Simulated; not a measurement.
**Nudged elastic band run: AlH2OSeSi, charge +1**

input.yaml

```yaml
crystal:
  periodic: [false, false, false]
  atoms:
    - { symbol: Si, position_ang: [-0.908307, 1.206443, -0.323868] }
    - { symbol: Al, position_ang: [0.381418, -0.861021, 0.279485] }
    - { symbol: O, position_ang: [2.005663, -1.255045, 0.149528] }
    - { symbol: Se, position_ang: [1.157522, -2.826512, 0.930787] }
    - { symbol: H, position_ang: [-1.498323, 1.423924, -1.651355] }
    - { symbol: H, position_ang: [-1.137972, 2.3122, 0.615423] }
total_charge: 1
basis:
  gaussian: { orbitals: def2-SVP }
hamiltonian:
  xc: hf
neb:
  order_check: false
  images: 5
  f_tol: 0.03
  max_iterations: 60
  final_atoms:
    - { symbol: Si, position_ang: [-1.35340165, 2.05351243, -0.88817483] }
    - { symbol: Al, position_ang: [0.20612003, -0.89861823, -0.05258426] }
    - { symbol: O, position_ang: [1.83758208, -1.02190055, 0.28842886] }
    - { symbol: Se, position_ang: [1.08513125, -2.78928731, 0.66840163] }
    - { symbol: H, position_ang: [-0.73899802, 0.34239749, -0.571893] }
    - { symbol: H, position_ang: [-1.03643268, 2.31388517, 0.5558216] }
  initial_path:
    images:
      - { positions_ang: [[-0.908307, 1.206443, -0.323868], [0.381418, -0.861021, 0.279485], [2.005663, -1.255045, 0.149528], [1.157522, -2.826512, 0.930787], [-1.498323, 1.423924, -1.651355], [-1.137972, 2.3122, 0.615423]] }
      - { positions_ang: [[-0.90225981, 1.32671572, -0.24638159], [0.33192055, -0.76859594, 0.27804126], [1.81574174, -1.25508239, -0.11040085], [1.14653273, -2.73464441, 0.93018189], [-1.07983336, 1.05263168, -1.51329734], [-1.31210085, 2.37896433, 0.66185663]] }
      - { positions_ang: [[-0.89621262, 1.44698843, -0.16889517], [0.2824231, -0.67617087, 0.27659753], [1.62582047, -1.25511977, -0.3703297], [1.13554346, -2.64277681, 0.92957678], [-0.66134372, 0.68133937, -1.37523968], [-1.4862297, 2.44572866, 0.70829025]] }
      - { positions_ang: [[-0.89016543, 1.56726115, -0.09140876], [0.23292566, -0.58374581, 0.27515379], [1.43589921, -1.25515716, -0.63025855], [1.12455419, -2.55090922, 0.92897167], [-0.24285408, 0.31004705, -1.23718203], [-1.66035854, 2.51249299, 0.75472388]] }
      - { positions_ang: [[-1.0445775, 1.72934491, -0.35699745], [0.22399045, -0.68870328, 0.16590777], [1.5697935, -1.17740495, -0.32402941], [1.11141321, -2.63036858, 0.84211499], [-0.4082354, 0.32083053, -1.01541902], [-1.45238326, 2.44629038, 0.68842312]] }
      - { positions_ang: [[-1.19898958, 1.89142867, -0.62258614], [0.21505524, -0.79366076, 0.05666176], [1.70368779, -1.09965275, -0.01780027], [1.09827223, -2.70982795, 0.75525831], [-0.57361671, 0.33161401, -0.79365601], [-1.24440797, 2.38008778, 0.62212236]] }
      - { positions_ang: [[-1.35340165, 2.05351243, -0.88817483], [0.20612003, -0.89861823, -0.05258426], [1.83758208, -1.02190055, 0.28842886], [1.08513125, -2.78928731, 0.66840163], [-0.73899802, 0.34239749, -0.571893], [-1.03643268, 2.31388517, 0.5558216]] }
```

Launched with:

```bash
$ dft run input.yaml --threads 1 --pin off --max-ram 2048MiB --backend cpu --events-out ev --progress --plain --runs-dir out
```

Output, in part (warnings, iteration lines, the closing report on the highest movable image, with atoms numbered from 0):

```
NEB end point (image 0): max|allowed force component| = 1.954e-3 eV/Å (the criterion of neb.relax_end_points is 1.000e-2)
NEB end point (image 6): max|allowed force component| = 1.311e-2 eV/Å (the criterion of neb.relax_end_points is 1.000e-2)
NEB iter   1: max|band force component| = 6.824e0 eV/Å  barrier→ = 4.6511 eV  barrier← = 3.7182 eV  Δτ_max = 0.2000 Å  (950 SCF iters)
NEB iter   2: max|band force component| = 3.536e0 eV/Å  barrier→ = 3.0228 eV  barrier← = 2.0899 eV  Δτ_max = 0.2000 Å  (233 SCF iters)
NEB iter   3: max|band force component| = 2.391e0 eV/Å  barrier→ = 2.7224 eV  barrier← = 1.7895 eV  Δτ_max = 0.1674 Å  (201 SCF iters)
NEB iter   4: max|band force component| = 5.915e-1 eV/Å  barrier→ = 2.7807 eV  barrier← = 1.8478 eV  Δτ_max = 0.2000 Å  (209 SCF iters)
NEB iter   5: max|band force component| = 5.804e-1 eV/Å  barrier→ = 2.9966 eV  barrier← = 2.0637 eV  Δτ_max = 0.2000 Å  (210 SCF iters)
NEB iter   6: max|band force component| = 5.294e-1 eV/Å  barrier→ = 3.0011 eV  barrier← = 2.0682 eV  Δτ_max = 0.1007 Å  (215 SCF iters)
NEB iter   7: max|band force component| = 8.662e-1 eV/Å  barrier→ = 2.8923 eV  barrier← = 1.9595 eV  CI = image 3  Δτ_max = 0.0981 Å  (209 SCF iters)
NEB iter   8: max|band force component| = 3.385e-1 eV/Å  barrier→ = 2.9697 eV  barrier← = 2.0369 eV  CI = image 3  Δτ_max = 0.2000 Å  (214 SCF iters)
NEB iter   9: max|band force component| = 2.843e-1 eV/Å  barrier→ = 2.9719 eV  barrier← = 2.0390 eV  CI = image 3  Δτ_max = 0.0882 Å  (201 SCF iters)
NEB iter  10: max|band force component| = 2.137e-1 eV/Å  barrier→ = 2.9670 eV  barrier← = 2.0341 eV  CI = image 3  Δτ_max = 0.2000 Å  (212 SCF iters)
NEB iter  11: max|band force component| = 2.741e-1 eV/Å  barrier→ = 2.9635 eV  barrier← = 2.0306 eV  CI = image 3  Δτ_max = 0.0988 Å  (209 SCF iters)
NEB iter  12: max|band force component| = 1.655e-1 eV/Å  barrier→ = 2.9616 eV  barrier← = 2.0288 eV  CI = image 3  Δτ_max = 0.0815 Å  (211 SCF iters)
NEB iter  13: max|band force component| = 1.639e-1 eV/Å  barrier→ = 2.9607 eV  barrier← = 2.0279 eV  CI = image 3  Δτ_max = 0.0223 Å  (213 SCF iters)
NEB iter  14: max|band force component| = 7.503e-2 eV/Å  barrier→ = 2.9603 eV  barrier← = 2.0274 eV  CI = image 3  Δτ_max = 0.0158 Å  (209 SCF iters)
NEB iter  15: max|band force component| = 3.707e-2 eV/Å  barrier→ = 2.9601 eV  barrier← = 2.0272 eV  CI = image 3  Δτ_max = 0.0410 Å  (212 SCF iters)
NEB iter  16: max|band force component| = 5.433e-2 eV/Å  barrier→ = 2.9600 eV  barrier← = 2.0272 eV  CI = image 3  Δτ_max = 0.0204 Å  (215 SCF iters)
NEB iter  17: max|band force component| = 6.707e-2 eV/Å  barrier→ = 2.9600 eV  barrier← = 2.0271 eV  CI = image 3  Δτ_max = 0.0088 Å  (197 SCF iters)
NEB iter  18: max|band force component| = 3.800e-2 eV/Å  barrier→ = 2.9600 eV  barrier← = 2.0271 eV  CI = image 3  Δτ_max = 0.0040 Å  (203 SCF iters)
NEB iter  19: max|band force component| = 1.150e-2 eV/Å  barrier→ = 2.9600 eV  barrier← = 2.0271 eV  CI = image 3  Δτ_max = 0.0000 Å  (629 SCF iters)
Total energy: -81790.73398054 eV, -3005.7540340342 hartree
Atom 0 at    -1.094961     1.612313    -0.514054 Å, force    -0.001194     0.001228    -0.000183 eV/Å
Atom 1 at     0.135301    -0.652020     0.242494 Å, force    -0.002806     0.000206    -0.000686 eV/Å
Atom 2 at     1.787648    -0.949800     0.176914 Å, force     0.000734    -0.004281     0.001329 eV/Å
Atom 3 at     1.016251    -2.580759     0.903781 Å, force     0.001968     0.003603    -0.001228 eV/Å
Atom 4 at    -1.074633     0.765829    -1.715677 Å, force     0.001115    -0.000128     0.001805 eV/Å
Atom 5 at    -0.769606     1.804426     0.906542 Å, force     0.000184    -0.000628    -0.001038 eV/Å
Dipole moment:    -1.939376     2.165131    -0.638118 e Å
```

The forces met the threshold. Neighbouring images differ by up to 2.0 eV, so the band resolves the path poorly. A vibrational analysis at the climbing image gives one clearly imaginary mode, 1432i cm⁻¹: a first-order saddle point. The orbitals stay closed-shell, which can raise the energy where a bond breaks towards radicals; this wasn't checked here. Limits of this set-up: the dipole of an ion depends on the origin.

Final band (atoms are numbered from 1 in the order of the input):

```csv
image,path coordinate (Å),energy (eV),Si1–Al2 (Å),Al2–H5 (Å)
0,0.00,0.00,2.51,3.53
1,0.48,0.23,2.41,3.29
2,0.97,1.39,2.41,2.98
3,1.45,2.96,2.69,2.70
4,2.38,0.98,2.76,1.95
5,3.31,0.95,3.20,1.65
6,4.23,0.93,3.44,1.64
```

Run time: 2.8 min on 1 thread of Arm Neoverse V2, on a shared host, peak memory 0.24 GiB.
